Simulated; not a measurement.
`N/C(O)=[N]\[AlH2]` + `NCN` → `NC[NH][AlH2]` + `N=C(N)O`  (ligand exchange at the Al–N bond)

Gas-phase electronic energies from the program, PBE0-D4/def2-TZVP geometries. CCSD(T)/CBS adds triple-zeta CCSD(T) − MP2 to the extrapolated MP2 energy (def2 sets, frozen cores). Each species was taken in one conformer, which may not be the lowest.

```
            species  CCSD(T)/CBS(def2) energy (Eh)
`N/C(O)=[N]\[AlH2]`                     -467.67585
              `NCN`                     -151.05695
     `NC[NH][AlH2]`                     -393.69438
          `N=C(N)O`                     -225.03467
```

**Question.** Work out ΔE.

**Answer.** ΔE = (-393.69438) + (-225.03467) − (-467.67585) − (-151.05695) = 0.00375 Eh = +2.4 kcal/mol.

Largest T1 diagnostic among the species: 0.014.

In def2-TZVPP, CCSD(T) changes the Hartree–Fock value by −2.1 kcal/mol (the triples alone add −0.2 kcal/mol) and MP2 changes it by −1.5 kcal/mol.

Wall times of runs on species here: CCSD(T)/def2-TZVPP single point (4 runs), 33 s to 8.6 min each. They ran on 2 to 4 threads of Arm Neoverse V1 or Arm Neoverse V2. Shared hosts; development build.
